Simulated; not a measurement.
Values are calculated unless marked as measured or tabulated.
All-electron atom: Mo4+ in [Kr] 4d2. Code: a radial shooting solver on a logarithmic mesh with Libxc functionals. Model: scalar-relativistic Kohn-Sham, OLYP, spin-polarised, spherical densities, finite nucleus; open shells are filled with parallel spins first (spin-orbit coupling, left out, can overturn this in heavy ions); Fermi nuclear charge, rms radius 4.4091 fm.

X-ray form factor f0, the Fourier transform of the density (f0(0) = 38):

sin(theta)/lambda (1/angstrom)  f0 (electrons)
0.05                                    37.608
0.1                                     36.494
0.15                                    34.821
0.2                                     32.806
0.25                                    30.659
0.3                                     28.546
0.4                                     24.807
0.5                                     21.878
0.6                                     19.594
0.8                                     15.999
1                                       12.955
1.25                                     9.901
1.5                                      7.836
2                                        5.805

Time and hardware: the calculation behind this took 0.17 s (wall time) on one thread of Intel Xeon Platinum 8375C. The host was shared with other jobs.
